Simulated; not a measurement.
A set of 12 reactions (silylene extrusion), with CCSD(T)/CBS values in kJ/mol:

| reaction | ΔE |
| --- | --- |
| `FCOC(F)[SiH3]` → `FCOCF` + `[SiH2]` | 206.9 |
| `N[SiH2]C(Cl)Cl` → `ClCCl` + `N[SiH]` | 160.3 |
| `C[Si](N)(N)[SiH3]` → `N[SiH3]` + `C[Si]N` | 173.3 |
| `O[SiH2]C[SiH2]S` → `OC[SiH2]S` + `[SiH2]` | 445.3 |
| `S[SiH2][SnH3]` → `[SiH]S` + `[SnH4]` | 192.6 |
| `C[SiH2][AlH][OH]` → `[OH][AlH2]` + `C[SiH]` | 235.2 |
| `N[SiH2]S` → `NS` + `[SiH2]` | 450.9 |
| `CO[SiH](C)N` → `C[Si]N` + CH₃OH | 270.9 |
| `N[SiH](N)S` → `NN` + `[SiH]S` | 469.2 |
| `F[SiH](F)O[SiH2]S` → `F[Si]F` + `O[SiH2]S` | 280.6 |
| `S[SiH2][SnH3]` → `[SH][SnH3]` + `[SiH2]` | 259.2 |
| `N[SiH](N)[GeH3]` → GeH₄ + `N[Si]N` | 130.2 |

Program: an electronic-structure code. Geometries: PBE0-D4/def2-TZVP. ΔE: electronic, gas phase. CCSD(T)/CBS is the MP2 limit (def2-TZVPP, def2-QZVPP) plus CCSD(T) − MP2 in def2-TZVPP, frozen cores. This one scheme is used for every species. Functionals use def2-TZVPP. B3LYP here is the variant with VWN-RPA as its local correlation; programs differ in this. Elements past krypton have def2 core potentials. For Ge, Sn outer-core shells are correlated without core-valence functions, which leaves a few kJ/mol of doubt a bond. Scalar relativity is left out up to krypton. One conformer a species, not always the lowest.

(1) Give the mean, mean absolute and largest difference (level minus CCSD(T)/CBS, kJ/mol) for: PBE-D4, PBE0-D4, ωB97M-V, B2PLYP, r2SCAN, PBE0, B3LYP, HF/def2-TZVPP, MP2/def2-TZVPP, CCSD/def2-TZVPP, HF/def2-QZVPP, SCS-MP2/def2-QZVPP, HF/CBS(def2), CCSD/CBS(def2). (Estimate.)

The largest T1 diagnostic in the set is 0.016, for `[SiH]S` (customary mark 0.02).

CCSD(T)/CBS is a level of theory with its own doubt, and the functionals carry their triple-zeta basis error, so these figures describe this set and don't rank the functionals.

## Answers

(1) The program gave:
```json
{"level": "PBE-D4", "mean": "-6.7", "mean absolute": "12.8", "largest": "-32.2"}
{"level": "PBE0-D4", "mean": "6.3", "mean absolute": "8.6", "largest": "19.0"}
{"level": "ωB97M-V", "mean": "-9.2", "mean absolute": "9.2", "largest": "-16.6"}
{"level": "B2PLYP", "mean": "-10.1", "mean absolute": "10.1", "largest": "-15.3"}
{"level": "r2SCAN", "mean": "11.6", "mean absolute": "11.6", "largest": "20.6"}
{"level": "PBE0", "mean": "-2.0", "mean absolute": "7.4", "largest": "-19.4"}
{"level": "B3LYP", "mean": "-24.0", "mean absolute": "24.0", "largest": "-35.3"}
{"level": "HF/def2-TZVPP", "mean": "-15.7", "mean absolute": "19.5", "largest": "-32.5"}
{"level": "MP2/def2-TZVPP", "mean": "11.0", "mean absolute": "11.0", "largest": "20.4"}
{"level": "CCSD/def2-TZVPP", "mean": "-9.8", "mean absolute": "9.8", "largest": "-13.8"}
{"level": "HF/def2-QZVPP", "mean": "-15.1", "mean absolute": "19.4", "largest": "-32.8"}
{"level": "SCS-MP2/def2-QZVPP", "mean": "3.6", "mean absolute": "5.1", "largest": "11.1"}
{"level": "HF/CBS(def2)", "mean": "-15.0", "mean absolute": "19.4", "largest": "-32.9"}
{"level": "CCSD/CBS(def2)", "mean": "-2.2", "mean absolute": "2.9", "largest": "-5.4"}
```

Wall times of runs on species here (3 to 15 atoms): PBE0-D4/def2-TZVPP single point (30 runs), 0.25 to 5 s each on 2 to 4 threads, plus one NVIDIA H100 GPU for 2 of the runs; B97M-V/def2-TZVPP single point (23 runs), 0.65 to 15 s each on 2 to 4 threads; wB97M-V/def2-TZVPP single point (30 runs), 0.85 to 20 s each on 2 to 4 threads, plus one NVIDIA H100 GPU for 2 of the runs; PBE0-D4/def2-TZVP relaxation (30 runs), 1.3 s to 2.5 min each on 2 to 4 threads, plus one NVIDIA H100 GPU for 2 of the runs; MP2/def2-QZVPP single point (16 runs), 3.8 to 46 s each on 2 to 4 threads, plus one NVIDIA H100 GPU for 2 of the runs; CCSD(T)/def2-QZVPP single point (13 runs), 2.1 s to 3.9 min each on 2 to 4 threads, plus one NVIDIA H100 GPU for 2 of the runs. They ran on various AMD EPYC, Arm Neoverse and Intel Xeon processors (where recorded). Some hosts and some GPUs were shared, and the program was a development build.
